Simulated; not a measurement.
Reactions of AlH$_{5}$OSi, SMILES `[AlH2][O][SiH3]`.

Computed with an electronic-structure code on PBE0-D4/def2-TZVP structures; ΔE is electronic, products minus reactants. CCSD(T)/CBS adds triple-zeta CCSD(T) − MP2 to the extrapolated MP2 energy (def2 sets, frozen cores). This one scheme is used for every species. Functionals use def2-TZVPP. B3LYP here is the variant with VWN-RPA as its local correlation; programs differ in this. Elements past krypton have def2 core potentials. For Br, Ge, I, Sb outer-core shells are correlated without core-valence functions, which leaves a few kJ/mol of doubt a bond. Scalar relativity is left out up to krypton. One conformer a species, not always the lowest. Close contacts that the SMILES don't draw, and that count in the energies: Al···F 2.08 Å in `C=C(F)[SiH2][O][AlH2]`.

```
                                                                                 reaction  r2SCAN-D4 (eV)  ωB97X-V (eV)  B3LYP-D4 (eV)  B2PLYP (eV)  CCSD(T)/CBS(def2) (eV)
              `[AlH2][O][SiH3]` + `C[C](=N)[GeH3]` → `N=[C]([SiH3])[GeH3]` + `C[O][AlH2]`            2.08          2.05           2.03         2.10                    2.11
                                  `[AlH2][O][SiH3]` + `OC=S` → `[AlH2][O]C=S` + `O[SiH3]`            0.29          0.27           0.27         0.27                    0.26
                 `[AlH2][O][SiH3]` + `[SiH3][O][GeH3]` → `[SiH3][O][AlH][O][SiH3]` + GeH₄           -1.44         -1.35          -1.40        -1.39                   -1.40
`[AlH2][O][SiH3]` + `[CH3][Al]([OH])[AlH2]` → `[CH3][Al]([OH])[SiH3]` + `[AlH2][O][AlH2]`           -0.75         -0.68          -0.70        -0.70                   -0.67
                                     `[AlH2][O][SiH3]` + `BF` → `F[BH][AlH2]` + `O[SiH3]`            2.15          2.13           2.19         2.23                    2.17
                                     `[AlH2][O][SiH3]` + `BO` → `BO[SiH3]` + `[OH][AlH2]`            0.29          0.28           0.29         0.29                    0.28
             `[AlH2][O][SiH3]` + `BS[SiH2][SiH2]C` → `C[SiH2][AlH][O][SiH3]` + `BS[SiH3]`            0.04          0.03           0.05         0.02                    0.03
                                       `[AlH2][O][SiH3]` + HBr → `[AlH2][Br]` + `O[SiH3]`           -0.06         -0.04           0.02         0.00                   -0.05
                         `[AlH2][O][SiH3]` + `[SH][SbH2]` → `[AlH2][O][SiH2]S` + `[SbH3]`           -0.31         -0.30          -0.25        -0.25                   -0.26
                             `[AlH2][O][SiH3]` + `C=C(F)I` → `C=C(F)[SiH2][O][AlH2]` + HI           -0.79         -0.79          -0.73        -0.70                   -0.79
```

Largest T1 diagnostic: 0.018, for `[AlH2][O]C=S`.

Wall-clock times of runs on species here (2 to 14 atoms): PBE0-D4/def2-TZVPP single point (29 runs), 0.3 to 4.7 s each; B3LYP-D4/def2-TZVPP single point (29 runs), 0.4 to 8 s each; r2SCAN-D4/def2-TZVPP single point (29 runs), 0.7 to 7.5 s each; PBE0-D4/def2-TZVP relaxation (29 runs), 1.9 s to 3.6 min each; CCSD(T)/def2-TZVPP single point (29 runs), 0.8 s to 7.1 min each; PBE0-D4/def2-TZVP vibrational analysis (24 runs), 2.1 s to 3 min each. They ran on 2 to 4 threads of various AMD EPYC, Arm Neoverse and Intel Xeon processors (where recorded). Some hosts were shared with other jobs. The program was a development build.
